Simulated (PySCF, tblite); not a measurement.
C7H13O (charge +1).
Numbering: `[CH2:1]=[C:2]([O:3][CH3:4])[C+:5]([CH3:6])[CH2:7][CH3:8]` (hydrogens: H9, H10 on C1; H11, H12, H13 on C4; H14, H15, H16 on C6; H17, H18 on C7; H19, H20, H21 on C8)

Structure optimised with GFN2-xTB, isolated species.

Q: What internal coordinates does the optimisation give?

A: 
```json
{"bond": "C1=C2", "length (bohr)": "2.569", "order": "double"}
{"bond": "C2–O3", "length (bohr)": "2.542", "order": "single"}
{"bond": "O3–C4", "length (bohr)": "2.682", "order": "single"}
{"bond": "C2–C5", "length (bohr)": "2.729", "order": "single"}
{"bond": "C5–C6", "length (bohr)": "2.745", "order": "single"}
{"bond": "C5–C7", "length (bohr)": "2.752", "order": "single"}
{"bond": "C7–C8", "length (bohr)": "2.862", "order": "single"}
{"bond": "C1–H9", "length (bohr)": "2.033", "order": "single"}
{"bond": "C1–H10", "length (bohr)": "2.027", "order": "single"}
{"bond": "C4–H11, C4–H12, C4–H13", "length (bohr)": "2.061", "order": "single"}
{"bond": "C6–H14, C6–H16", "length (bohr)": "2.069", "order": "single"}
{"bond": "C6–H15", "length (bohr)": "2.047", "order": "single"}
{"bond": "C7–H17, C7–H18", "length (bohr)": "2.082", "order": "single"}
{"bond": "C8–H19, C8–H20, C8–H21", "length (bohr)": "2.055", "order": "single"}
```

Bonds in one row agree within 0.02 bohr and their mean is given. Orders are formal, as drawn. A selection of angles:
```json
{"angle": "C1–C2–O3", "degrees": "124.7"}
{"angle": "C1–C2–C5", "degrees": "122.9"}
{"angle": "O3–C2–C5", "degrees": "112.5"}
{"angle": "C2–O3–C4", "degrees": "119.5"}
{"angle": "C2–C5–C6", "degrees": "124.0"}
{"angle": "C2–C5–C7", "degrees": "116.6"}
{"angle": "C6–C5–C7", "degrees": "119.4"}
{"angle": "C5–C7–C8", "degrees": "118.0"}
```

Dihedral angles: C1–C2–O3–C4 -1° (synperiplanar); C1–C2–C5–C6 5° (synperiplanar); C2–C5–C7–C8 179° (antiperiplanar). The mirror-image conformer, all signs reversed, is as good.

The 5 C–C bonds span 1.359 Å (C1=C2, drawn double in one of several resonance forms) to 1.515 Å (C7–C8, drawn single), a spread of 0.156 Å. C1 (carbon bonded to C and 2 H) is planar (angles 122.4°, 121.7° and 115.8°, sum 360.0°, 0.01 Å off the plane of its three neighbours). Of the pairs four or more bonds apart, H10···H15 is among the closest relative to their van der Waals radii: 2.01 Å, 84 % of the sum of Bondi's values. The 2 C–O bonds span 1.345 Å (C2–O3, drawn single) to 1.419 Å (O3–C4, drawn single), a spread of 0.074 Å. C2 (carbon bonded to 2 C and O) is planar (angles 124.7°, 122.9° and 112.5°, sum 360.0°, 0.01 Å off the plane of its three neighbours). C5 (carbon bonded to 3 C) is planar (angles 124.0°, 119.4° and 116.6°, sum 360.0°, 0.00 Å off the plane of its three neighbours).

Point group: near Cs, missed by 0.25 Å at most; the miss may be what the optimiser left on a soft mode. Its GFN2-xTB frequencies are all real (lowest 34 cm⁻¹).

These are computed values.

Time and hardware: one of the runs behind this, the PBE0/pcSseg-1 NMR shielding run (21 atoms in its input), took 35 s on one thread (processor not recorded).
